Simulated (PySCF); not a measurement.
# 29Si chemical shifts

How the numbers were obtained: GIAO PBE0/pcSseg-1 shieldings, GFN2-xTB structure, in PySCF (in vacuum, non-relativistic Hamiltonian, one averaged value for each set of equivalent atoms, one computed conformer).

Shieldings were converted by a linear fit to measured shifts: 29Si (scatter 8.9 ppm rms, 25.8 ppm with the 6 outliers that the fit left out vs TMS, solution or neat liquid). Occasional misses reach two or three times the rms, and more in compound classes unlike the fitted ones.

(1) Give the 29Si shifts of `S[SiH2]C(Cl)(Cl)Cl`, `NC(=O)[C@H]1[SiH2][SiH2][SiH2]C1=O`, `C[Si@@H](N)SCC#N`.

(2) Match the shifts -1.9, -10.9, -46.4, -68.6, -124.1 ppm to `C=CCO[Si@@H](S)C=C`, `CSC[Si@H](N)C#N`, `FC(F)/C=C/CNC[SiH3]`, `CC/C=C/[Si@H]1OCCS1`, `C=C(SC)[C@@H]1[SiH2][C@@H]1OC`.

Results:

(1) 
| compound | environment | δ (ppm) |
| --- | --- | --- |
| S[SiH2]C(Cl)(Cl)Cl | silicon bonded to C, S, 2 H | -14.4 |
| [NH2:1][C:2](=[O:3])[C@H:4]1[SiH2:5][SiH2:6][SiH2:7][C:8]1=[O:9] | Si5: silicon bonded to C, Si, 2 H, in a 5-membered ring | -54.0 |
| [NH2:1][C:2](=[O:3])[C@H:4]1[SiH2:5][SiH2:6][SiH2:7][C:8]1=[O:9] | Si7: silicon bonded to C, Si, 2 H, in a 5-membered ring | -89.9 |
| [NH2:1][C:2](=[O:3])[C@H:4]1[SiH2:5][SiH2:6][SiH2:7][C:8]1=[O:9] | Si6: silicon bonded to 2 Si, 2 H, in a 5-membered ring | -109.7 |
| C[Si@@H](N)SCC#N | silicon bonded to C, N, S, H | -7.5 |

(2) -1.9: CC/C=C/[Si@H]1OCCS1 (silicon bonded to C, O, S, H, in a 5-membered ring); -10.9: C=CCO[Si@@H](S)C=C (silicon bonded to C, O, S, H); -46.4: CSC[Si@H](N)C#N (silicon bonded to 2 C, N, H); -68.6: FC(F)/C=C/CNC[SiH3] (silicon bonded to C, 3 H); -124.1: C=C(SC)[C@@H]1[SiH2][C@@H]1OC (silicon bonded to 2 C, 2 H, in a 3-membered ring).

Cost: 8 timed runs behind this (PBE0/pcSseg-1 NMR shielding; inputs of 9 to 21 atoms) took 29 s to 2.8 min of wall time each (median 98 s), on one thread of various Arm Neoverse and Intel Xeon processors. The hosts were shared with other jobs, which can slow a run.
